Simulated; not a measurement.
Reaction (formal exchange of groups at a B–C bond): `CB/C(F)=C\O` + `O[SiH2]I` → `CB[SiH](O)I` + `O/C=C\F`

Gas-phase electronic energies from the program, PBE0-D4/def2-TZVP geometries. CBS: MP2 limit from def2 TZ/QZ plus the TZ coupled-cluster correction, frozen cores. Double bonds are as drawn, so ΔE can hold a change between cis and trans. Functionals use def2-TZVPP. B3LYP here is the variant with VWN-RPA as its local correlation; programs differ in this. Elements past krypton have def2 core potentials. For I outer-core shells are correlated without core-valence functions, which leaves a few kJ/mol of doubt a bond. One conformer a species, not always the lowest.

| level | ΔE (kJ/mol) | difference from CCSD(T)/CBS |
| --- | --- | --- |
| PBE-D4 | 31.9 | -2.3 |
| r2SCAN-D4 | 39.2 | 5.0 |
| PBE0-D4 | 33.4 | -0.8 |
| B3LYP-D4 | 39.2 | 5.0 |
| ωB97X-V | 39.3 | 5.1 |
| ωB97M-V | 42.2 | 8.0 |
| B2PLYP | 43.3 | 9.1 |
| PBE | 35.3 | 1.1 |
| r2SCAN | 40.0 | 5.8 |
| PBE0 | 36.6 | 2.4 |
| B3LYP | 45.0 | 10.8 |
| HF/def2-TZVPP | 49.9 | 15.7 |
| MP2/def2-TZVPP | 39.0 | 4.8 |
| SCS-MP2/def2-TZVPP | 40.8 | 6.6 |
| CCSD/def2-TZVPP | 36.7 | 2.5 |
| CCSD(T)/def2-TZVPP | 35.8 | 1.6 |
| HF/def2-QZVPP | 49.9 | 15.7 |
| MP2/def2-QZVPP | 38.1 | 3.9 |
| SCS-MP2/def2-QZVPP | 39.9 | 5.7 |
| HF/CBS(def2) | 49.9 | 15.7 |
| MP2/CBS(def2) | 37.5 | 3.3 |
| CCSD/CBS(def2) | 35.2 | 1.0 |
| CCSD(T)/CBS | 34.2 | 0 |

Largest T1 diagnostic among the species: 0.013.

The D4 term adds −5.9 kJ/mol with B3LYP and −3.3 kJ/mol with PBE0; it sums over pairs of atoms, weighted by their polarisabilities, and B3LYP, whose exchange is more repulsive, gets the larger term. In def2-TZVPP, CCSD(T) changes the Hartree–Fock value by −14.1 kJ/mol (the triples alone add −0.9 kJ/mol) and MP2 changes it by −10.9 kJ/mol.

CCSD(T)/CBS has its own doubt, a few kJ/mol and more with outer-core shells, so smaller differences from it don't rank the levels.

Wall times of runs on species here (6 to 12 atoms): PBE-D4/def2-TZVPP single point (4 runs), 1.9 to 12 s each on 2 to 4 threads; B3LYP-D4/def2-TZVPP single point (4 runs), 2.5 to 15 s each on 2 to 4 threads; wB97X-V/def2-TZVPP single point (4 runs), 6 to 16 s each on 2 to 4 threads; B97M-V/def2-TZVPP single point (2 runs), 7 to 24 s each on 2 threads; PBE0-D4/def2-TZVP relaxation (4 runs), 18 s to 1.9 min each on 2 to 4 threads; CCSD(T)/def2-TZVPP single point (4 runs), 40 s to 4.7 min each on 2 to 4 threads. They ran on various AMD EPYC and Arm Neoverse processors. The hosts were shared, and the program was a development build.
